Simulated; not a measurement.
`F[Si](F)([SiH3])[SiH3]` + H₂ → `F[SiH]([SiH3])[SiH3]` + H–F at 700 K and 1 bar (hydrogenolysis of the Si–F bond).

Calculated with an electronic-structure code (gas phase, PBE0-D4/def2-TZVP geometries, no zero-point term in ΔE). CCSD(T)/CBS adds triple-zeta CCSD(T) − MP2 to the extrapolated MP2 energy (def2 sets, frozen cores). This one scheme is used for every species.

```csv
species,CCSD(T)/CBS energy (Eh),H − E (kJ/mol),S (J/(mol·K))
`F[Si](F)([SiH3])[SiH3]`,-1070.54606,243.0,536.0
H₂,-1.17544,46.8,155.3
`F[SiH]([SiH3])[SiH3]`,-971.28016,250.9,512.2
H–F,-100.39570,45.2,198.5
```

H − E and S are ideal-gas, rigid-rotor, harmonic terms from PBE0-D4/def2-TZVP. For small species the MP2-based limit differs from directly extrapolated CCSD(T) by up to some mEh (0.8 for H₂); such offsets cancel only in part. 1 Eh = 2625.50 kJ/mol, R = 8.31446 J/(mol·K).

Task: By hand: ΔE, ΔH, ΔS and ΔG.

Result: ΔE = (-971.28016) + (-100.39570) − (-1070.54606) − (-1.17544) = 0.04564 Eh = 119.8 kJ/mol. Δ(H − E) = 250.9 + 45.2 − 243.0 − 46.8 = 6.3, so ΔH = 126.1 kJ/mol. ΔS = 512.2 + 198.5 − 536.0 − 155.3 = 19.4 J/(mol·K). ΔG = 126.1 − 700 × (19.4)/1000 = 112.5 kJ/mol.

Task: By hand: the equilibrium constant, and the temperature at which ΔG would vanish if ΔH and ΔS stayed fixed.

Result: log₁₀ K = −ΔG/(RT ln 10) = -8.4. ΔG = 0 at ΔH/ΔS = 6500 K, far beyond where these terms or the molecules hold.

ΔH outweighs TΔS. A doubt of 5 kJ/mol in ΔE shifts log₁₀ K by 0.4 here. These are equilibria of isolated gas molecules and say nothing of rates. Largest T1 diagnostic: 0.013 (customary marks: 0.02 for closed shells, 0.045 for open ones).

Wall-clock times of runs on species here (2 to 11 atoms): PBE0-D4/def2-TZVP relaxation (4 runs), 0.15 to 20 s each; PBE0-D4/def2-TZVP vibrational analysis (4 runs), 0.15 s to 2.2 min each. They ran on 2 to 4 threads of AMD EPYC 7B13 or Arm Neoverse V2 (where recorded). Some hosts were shared, and the program was a development build.
